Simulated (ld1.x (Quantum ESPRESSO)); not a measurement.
# holmium: excitation energies, all-electron against TM

```json
{
  "Element": "Ho (Z = 67)",
  "Generator": "ld1.x (Quantum ESPRESSO) 7.5",
  "Type": "norm-conserving Troullier–Martins (Kleinman–Bylander form)",
  "Functional": "BP86",
  "Relativity": "fully relativistic",
  "Frozen core": "[Kr] 4d10",
  "Valence charge": "21",
  "Reference configuration": "4f10 5s2 5p6 5d1 6s2 6p0",
  "Partial waves": "5s (bound): rc 2.25 bohr; 5p (bound): rc 1.85 bohr; 5d (bound): rc 3.05 bohr; 4f (bound): rc 0.75 bohr",
  "Local potential": "all-electron potential smoothed inside 2.25 bohr (lloc = -1)",
  "Core correction": "a·sin(br)/r model core inside 0.65 bohr"
}
```

Open shells are filled in proportion to 2j + 1 (rel_dist='average').

Occupied shells without a wave of their own: 6s. They enter only through the test configuration that unscreens the potential, and ld1.x also counts them in the model core charge.

Energies are relative to the spin-unpolarised reference configuration 4f10 5s2 5p6 5d1 6s2 6p0; without spin polarisation the order of configurations can differ from experiment.

ld1.x takes every shell without a wave as core, so the model core holds the 6s electrons as well and exchange and correlation see them twice. This cancels in the reference configuration, but the file is broken for other ones, and its errors say nothing about a proper core correction.

```csv
valence configuration,charge,ΔE all-electron (eV),error AE − PS (meV)
4f11 5s2 5p6 5d0 6s2 6p0,0,-4.509,-333
4f11 5s2 5p6 5d0 6s1 6p0,+1,1.978,+128
4f11 5s2 5p6 5d0 6s0 6p0,+2,13.808,+435
4f11 5s2 5p6 5d1 6s1 6p0,0,-1.702,+94
4f10 5s2 5p6 5d0 6s2 6p0,+1,5.880,-31
4f11 5s2 5p6 5d0 6s1.5 6p0,+0.5,-1.918,-108
4f11 5s2 5p6 5d0 6s0 6p2,0,1.201,+727
```

Levels in the configuration 4f11 5s2 5p6 5d0 6s0 6p2:

```json
{"level": "4f j=5/2", "all-electron (eV)": "-6.578", "pseudo (eV)": "-5.024"}
{"level": "4f j=7/2", "all-electron (eV)": "-5.600", "pseudo (eV)": "-4.080"}
{"level": "5s j=1/2", "all-electron (eV)": "-53.277", "pseudo (eV)": "-51.784"}
{"level": "5p j=1/2", "all-electron (eV)": "-32.389", "pseudo (eV)": "-31.412"}
{"level": "5p j=3/2", "all-electron (eV)": "-27.356", "pseudo (eV)": "-26.449"}
{"level": "6p j=1/2", "all-electron (eV)": "-2.595", "pseudo (eV)": "-2.303"}
{"level": "6p j=3/2", "all-electron (eV)": "-2.301", "pseudo (eV)": "-2.067"}
```

These tests converged, but a pseudo level misses the all-electron one widely, so the file describes the atom poorly there or has found another state: 4f11 5s2 5p6 5d0 6s0 6p2: 4f by 1.6 eV.

A Bessel basis up to 400 Ry misses an occupied level by 0.05 Ry, so cutoffs and ghosts were not judged. The potential misses its own reference levels by up to 0.6 eV.

Timing: the calculation behind this took 3.1 s (wall time) on one thread (processor not recorded).
